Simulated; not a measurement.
cis-NiCl2(SeMe2)2 (C4H12Cl2NiSe2). Total charge 0; singlet. Geometry PBE-D4/def2-SVP.

```xyz
21

Ni   -0.623   -0.535    0.046
Cl   -2.412   -0.938   -1.151
Cl   -1.178   -2.151    1.417
Se    1.253   -0.057    1.321
C     2.104   -1.805    1.586
C     0.517    0.115    3.132
H     1.294   -2.519    1.834
H     2.862   -1.714    2.386
H     2.587   -2.076    0.629
H    -0.170   -0.742    3.279
H     1.352    0.132    3.858
H    -0.039    1.070    3.163
Se    0.016    1.149   -1.414
C    -1.604    2.235   -1.623
C    -0.074    0.265   -3.164
H    -2.447    1.528   -1.750
H    -1.471    2.911   -2.489
H    -1.722    2.821   -0.693
H    -1.031   -0.291   -3.190
H     0.004    1.033   -3.957
H     0.784   -0.430   -3.217
```

Single mean-field runs in def2-TZVP are fitted with def2-universal-jkfit. The restricted singlet is unstable towards broken spin symmetry in Hartree–Fock (as tested in another run); at HF/STO-3G, LDA (SPW92)/def2-TZVP, PBE-D4/def2-SVP, PBE-D4/def2-TZVP and others this wasn't settled. The order of the spin states hangs on the level: the triplet lies 0.82 eV below the singlet at PBE0-D4/def2-TZVP, but 0.37 eV above it at LDA (SPW92)/def2-TZVP.

(1) Estimate the orbital energies around the gap (eV) with HF/STO-3G, LDA (SPW92)/def2-TZVP, PBE-D4/def2-SVP, PBE-D4/def2-TZVP, PBE0-D4/def2-SVP.

## Answers

(1) 
```json
{"orbital": "HOMO−13", "HF/STO-3G": "-12.48", "LDA (SPW92)/def2-TZVP": "-9.34", "PBE-D4/def2-SVP": "-9.19", "PBE-D4/def2-TZVP": "-9.23", "PBE0-D4/def2-SVP": "-10.61"}
{"orbital": "HOMO−12", "HF/STO-3G": "-11.62", "LDA (SPW92)/def2-TZVP": "-8.65", "PBE-D4/def2-SVP": "-8.28", "PBE-D4/def2-TZVP": "-8.42", "PBE0-D4/def2-SVP": "-9.56"}
{"orbital": "HOMO−11", "HF/STO-3G": "-11.13", "LDA (SPW92)/def2-TZVP": "-8.56", "PBE-D4/def2-SVP": "-8.17", "PBE-D4/def2-TZVP": "-8.35", "PBE0-D4/def2-SVP": "-9.45"}
{"orbital": "HOMO−10", "HF/STO-3G": "-10.77", "LDA (SPW92)/def2-TZVP": "-7.66", "PBE-D4/def2-SVP": "-7.30", "PBE-D4/def2-TZVP": "-7.46", "PBE0-D4/def2-SVP": "-9.04"}
{"orbital": "HOMO−9", "HF/STO-3G": "-9.93", "LDA (SPW92)/def2-TZVP": "-7.61", "PBE-D4/def2-SVP": "-7.17", "PBE-D4/def2-TZVP": "-7.42", "PBE0-D4/def2-SVP": "-8.39"}
{"orbital": "HOMO−8", "HF/STO-3G": "-9.90", "LDA (SPW92)/def2-TZVP": "-7.19", "PBE-D4/def2-SVP": "-6.89", "PBE-D4/def2-TZVP": "-7.03", "PBE0-D4/def2-SVP": "-8.09"}
{"orbital": "HOMO−7", "HF/STO-3G": "-9.86", "LDA (SPW92)/def2-TZVP": "-6.93", "PBE-D4/def2-SVP": "-6.42", "PBE-D4/def2-TZVP": "-6.72", "PBE0-D4/def2-SVP": "-8.06"}
{"orbital": "HOMO−6", "HF/STO-3G": "-9.34", "LDA (SPW92)/def2-TZVP": "-6.58", "PBE-D4/def2-SVP": "-6.11", "PBE-D4/def2-TZVP": "-6.39", "PBE0-D4/def2-SVP": "-7.90"}
{"orbital": "HOMO−5", "HF/STO-3G": "-8.53", "LDA (SPW92)/def2-TZVP": "-6.48", "PBE-D4/def2-SVP": "-6.07", "PBE-D4/def2-TZVP": "-6.31", "PBE0-D4/def2-SVP": "-7.46"}
{"orbital": "HOMO−4", "HF/STO-3G": "-8.16", "LDA (SPW92)/def2-TZVP": "-5.67", "PBE-D4/def2-SVP": "-5.23", "PBE-D4/def2-TZVP": "-5.47", "PBE0-D4/def2-SVP": "-6.87"}
{"orbital": "HOMO−3", "HF/STO-3G": "-8.10", "LDA (SPW92)/def2-TZVP": "-5.48", "PBE-D4/def2-SVP": "-4.97", "PBE-D4/def2-TZVP": "-5.32", "PBE0-D4/def2-SVP": "-6.78"}
{"orbital": "HOMO−2", "HF/STO-3G": "-7.62", "LDA (SPW92)/def2-TZVP": "-5.41", "PBE-D4/def2-SVP": "-4.79", "PBE-D4/def2-TZVP": "-5.21", "PBE0-D4/def2-SVP": "-6.71"}
{"orbital": "HOMO−1", "HF/STO-3G": "-7.35", "LDA (SPW92)/def2-TZVP": "-5.18", "PBE-D4/def2-SVP": "-4.52", "PBE-D4/def2-TZVP": "-4.96", "PBE0-D4/def2-SVP": "-6.43"}
{"orbital": "HOMO", "HF/STO-3G": "-2.55", "LDA (SPW92)/def2-TZVP": "-5.09", "PBE-D4/def2-SVP": "-4.46", "PBE-D4/def2-TZVP": "-4.89", "PBE0-D4/def2-SVP": "-6.40"}
{"orbital": "LUMO", "HF/STO-3G": "4.36", "LDA (SPW92)/def2-TZVP": "-3.61", "PBE-D4/def2-SVP": "-3.06", "PBE-D4/def2-TZVP": "-3.35", "PBE0-D4/def2-SVP": "-1.84"}
{"orbital": "LUMO+1", "HF/STO-3G": "8.52", "LDA (SPW92)/def2-TZVP": "-2.28", "PBE-D4/def2-SVP": "-1.78", "PBE-D4/def2-TZVP": "-2.05", "PBE0-D4/def2-SVP": "-1.08"}
{"orbital": "LUMO+2", "HF/STO-3G": "9.26", "LDA (SPW92)/def2-TZVP": "-1.05", "PBE-D4/def2-SVP": "-0.47", "PBE-D4/def2-TZVP": "-0.76", "PBE0-D4/def2-SVP": "0.43"}
{"orbital": "LUMO+3", "HF/STO-3G": "9.79", "LDA (SPW92)/def2-TZVP": "-0.87", "PBE-D4/def2-SVP": "-0.43", "PBE-D4/def2-TZVP": "-0.68", "PBE0-D4/def2-SVP": "0.49"}
{"orbital": "LUMO+4", "HF/STO-3G": "10.29", "LDA (SPW92)/def2-TZVP": "-0.30", "PBE-D4/def2-SVP": "0.23", "PBE-D4/def2-TZVP": "-0.11", "PBE0-D4/def2-SVP": "0.96"}
{"orbital": "LUMO+5", "HF/STO-3G": "11.54", "LDA (SPW92)/def2-TZVP": "-0.03", "PBE-D4/def2-SVP": "0.51", "PBE-D4/def2-TZVP": "0.15", "PBE0-D4/def2-SVP": "1.49"}
```

Time and hardware: 5 timed runs behind this (inputs of 21 atoms) took 1.4 to 2.7 s of wall time each (median 2.2 s), on one NVIDIA H100 GPU, with 2 threads of AMD EPYC 7R13. Of these: PBE-D4/def2-SVP single point, 2.1 s; PBE0-D4/def2-SVP single point, 2.6 s; PBE-D4/def2-TZVP single point, 2.7 s. Launch command: `dft run in.yaml --threads 2 --pin off --events-out ev --progress --plain --max-ram 22528MiB --backend cuda --devices 0, --max-vram 18GiB`. The times give a sense of scale, and aren't a controlled comparison. The hosts and some GPUs were shared, and the program was a development build.
